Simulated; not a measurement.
```yaml
crystal:
  periodic: [false, false, false]
  atoms:
    - {symbol: Mg, position_ang: [1.436700, 1.486060, -2.420578]}
    - {symbol: Se, position_ang: [1.643671, 3.567870, -1.202283]}
    - {symbol: Mg, position_ang: [0.506135, 3.022931, 0.863996]}
    - {symbol: Se, position_ang: [-0.580465, 2.742138, 3.008943]}
    - {symbol: Mg, position_ang: [-1.167502, 0.394730, 2.936313]}
    - {symbol: Se, position_ang: [-1.867868, -1.915388, 3.118794]}
    - {symbol: Mg, position_ang: [-1.162621, -2.797844, 0.977537]}
    - {symbol: Se, position_ang: [-0.550589, -3.930090, -1.072894]}
    - {symbol: Mg, position_ang: [0.387632, -2.105679, -2.357960]}
    - {symbol: Se, position_ang: [1.354906, -0.464718, -3.851859]}
basis:
  gaussian: {orbitals: def2-TZVP}
total_charge: 1
magnetization: {spin_polarized: true, initial_magnetization: 1}
hamiltonian: {xc: pbe0, dispersion: d4}
scf: {omitted_lower_state_checks: [starts]}
output: {orbitals: {seedname: orbitals}}
```

```sh
$ dft run in.yaml --threads 4 --pin off --events-out ev --progress --plain --max-ram 6963MiB
```

Problem. Does this run fit into the memory that it is given?

Solution. No. It has 400 basis functions, and the program plans for 8 GiB where 7 GiB are given.

Timing: the PBE0-D4/def2-TZVP single point behind this (10 atoms in its input) lasted 6 s of wall time on 4 threads of Arm Neoverse V1. The host was shared with other jobs. The program was a development build.
